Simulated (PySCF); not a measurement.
## The 44-electron isoelectronic series, non-relativistic

All values are computed (PySCF 2.14, energy differences of UHF-based or UKS calculations, no spin-orbit coupling). Each ion has its own even-tempered basis scaled to its charge (18s12p9d4f4g for the first); frozen: [Ar] 3d10. Ionisation energies in eV, correlation energies of the ion in mhartree.

| ion | configuration | UHF | LDA | PBE | PBE0 | r2SCAN | MP2 (outer shells) | E_corr MP2 | NIST (with spin-orbit, Breit and QED) |
| --- | --- | --- | --- | --- | --- | --- | --- | --- | --- |
| Er(24+) | [Kr] 4d8 (3F) | 859.28 | 861.19 | 861.01 | 861.12 | 861.42 | 859.93 | -459.3 | 853 ± 4 (t) |
| Yb(26+) | [Kr] 4d8 (3F) | 976.98 | 978.91 | 978.73 | 978.84 | 979.14 | 977.54 | -426.3 | 971 ± 4 (t) |
| Hf(28+) | [Kr] 4d8 (3F) | 1101.7 | 1103.7 | 1103.5 | 1103.6 | 1103.9 | 1102.2 | -405.8 | 1094 ± 4 (t) |
| W(30+) | [Kr] 4d8 (3F) | 1233.3 | 1235.2 | 1235.1 | 1235.2 | 1235.5 | 1233.7 | -386.6 | 1230.4 ± 1.4 (s) |
| Os(32+) | [Kr] 4d8 (3F) | 1371.7 | 1373.7 | 1373.6 | 1373.7 | 1374.0 | 1372.2 | -372.8 | 1364 ± 4 (t) |
| Pt(34+) | [Kr] 4d8 (3F) | 1517.1 | 1519.1 | 1519.0 | 1519.1 | 1519.3 | 1517.5 | -364.4 | 1509 ± 5 (t) |
| Hg(36+) | [Kr] 4d8 (3F) | 1669.4 | 1671.5 | 1671.4 | 1671.4 | 1671.7 | 1669.8 | -358.9 | 1661 ± 5 (t) |
| Pb(38+) | [Kr] 4d8 (3F) | 1828.6 | 1830.8 | 1830.6 | 1830.7 | 1831.0 | 1829.0 | -356.2 | 1819 ± 4 (t) |
| Po(40+) | [Kr] 4d8 (3F) | 1994.8 | 1996.9 | 1996.8 | 1996.9 | 1997.2 | 1995.2 | -353.2 | 1986 ± 4 (t) |
| Rn(42+) | [Kr] 4d8 (3F) | 2167.8 | 2170.0 | 2169.8 | 2169.9 | 2170.2 | 2168.1 | -334.5 | 2158 ± 4 (t) |

Each ion has its own basis, so a series isn't perfectly smooth.

NIST values marked (s) are semi-empirical, (t) theoretical. Open shells are high-spin determinants of the terms that Hund's rules give; for the heavier ions, far from LS coupling, these are not the ground levels.

All relativistic terms are absent from the calculated values; where these lie close to NIST, scalar and spin-orbit shifts of opposite sign can cancel.
